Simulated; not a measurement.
C3H8Sn can be A, `C=C[CH2][SnH3]`, or B, `C=[CH][SnH2][CH3]`.

Program: an electronic-structure code. Geometries: PBE0-D4/def2-TZVP. ΔE: electronic, gas phase. CCSD(T)/CBS is the MP2 limit (def2-TZVPP, def2-QZVPP) plus CCSD(T) − MP2 in def2-TZVPP, frozen cores. DFT in def2-TZVPP. def2 core potentials past Kr. For Sn outer-core shells are correlated without core-valence functions, which leaves a few kJ/mol of doubt a bond. One conformer a species, not always the lowest.

(1) Which is lower in electronic energy at CCSD(T)/CBS, and by how much? (Best estimate.)

(2) Give E(B) − E(A) in kcal/mol with BLYP-D4, HF/def2-TZVPP, CCSD/def2-TZVPP, PBE-D4, PBE0-D4, ωB97M-V, CCSD(T)/def2-SVP. (Estimate.)

(3) Does the order hold for the free energy at 298.15 K (harmonic terms from PBE0-D4)? (Estimate.)

Largest T1 diagnostic: 0.012.

## Answers

(1) Computed: B, by 4.5 kcal/mol.

(2) The program gave: BLYP-D4 -2.2, HF/def2-TZVPP -2.7, CCSD/def2-TZVPP -3.7, PBE-D4 -1.6, PBE0-D4 -1.7, ωB97M-V -3.0, CCSD(T)/def2-SVP -0.5. None reverses the order clearly.

(3) Computed: Yes: G(B) − G(A) = -4.0 kcal/mol, for one conformer each.

At CCSD(T), def2-SVP lies +4.0 kcal/mol from the extrapolated value and def2-TZVPP +0.7 kcal/mol. In def2-TZVPP, CCSD(T) changes the Hartree–Fock value by −1.2 kcal/mol (the triples alone add −0.2 kcal/mol) and MP2 changes it by −1.4 kcal/mol.

Wall times of runs on species here (12 atoms): BLYP-D4/def2-TZVPP single point (2 runs), 1.5 to 1.6 s each; CCSD(T)/def2-SVP single point (2 runs), 4.2 to 4.6 s each; PBE0-D4/def2-TZVP relaxation (2 runs), 13 to 16 s each; PBE0-D4/def2-TZVP vibrational analysis (2 runs), 1.9 to 13 min each. They ran on 4 threads of Intel Xeon Platinum 8581C (where recorded). Some hosts were shared, so the times are rough. The program was a development build.
